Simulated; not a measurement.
Results of a calculation; reference values are marked as such.
The gold ion Au30+, configuration [Ar] 3d10 4s2 4p5 4d10 4f3 5f1 (not the ground configuration).

Code: a radial shooting solver on a logarithmic mesh with Libxc functionals. Model: scalar-relativistic Kohn-Sham, SCAN, spin-unpolarised, spherical densities, finite nucleus; meta-GGA in the generalised Kohn-Sham scheme; Fermi nuclear charge, rms radius 5.4371 fm.

Energy parts (hartree):
total: -18530.6782
kinetic: 20778.4108
electron-nucleus: -44077.8563
Hartree: 5086.7489
exchange-correlation: -317.9815

Orbitals (lengths in bohr, moments of r in powers of bohr; r(max) is where P^2 peaks; r(90%) holds 90 % of the orbital's charge):
| orbital | occ. | eigenvalue (hartree) | r(90%) | <r> | <r^2> | r(max) |
|---|---|---|---|---|---|---|
| 1s | 2 | -3011.487 | 0.0308 | 0.01687 | 0.0003933 | 0.01042 |
| 2s | 2 | -565.7905 | 0.110 | 0.07110 | 0.005992 | 0.06013 |
| 2p | 6 | -494.5653 | 0.105 | 0.06424 | 0.005047 | 0.04981 |
| 3s | 2 | -164.7776 | 0.268 | 0.1830 | 0.03829 | 0.1692 |
| 3p | 6 | -143.9587 | 0.275 | 0.1841 | 0.03930 | 0.1686 |
| 3d | 10 | -121.7832 | 0.258 | 0.1669 | 0.03254 | 0.1376 |
| 4s | 2 | -64.18249 | 0.550 | 0.3871 | 0.1684 | 0.3729 |
| 4p | 5 | -56.86625 | 0.579 | 0.4044 | 0.1850 | 0.3884 |
| 4d | 10 | -48.27891 | 0.601 | 0.4110 | 0.1932 | 0.3878 |
| 4f | 3 | -39.27128 | 0.593 | 0.3933 | 0.1769 | 0.3323 |
| 5f | 1 | -22.53462 | 1.17 | 0.8189 | 0.7611 | 0.8188 |

The highest occupied level is 5f at -613.20 eV. Summed over all electrons, <r^2> = 5.166 bohr^2, which gives a Langevin (diamagnetic) susceptibility term of -4.09 x 10^-6 cm^3/mol. The electron density at the nucleus is 2.3e+06 e/bohr^3 (large components only). The density falls to 0.001 e/bohr^3 at r = 1.62 bohr.

The calculation behind this took 0.12 s of wall time on one thread (processor not recorded).
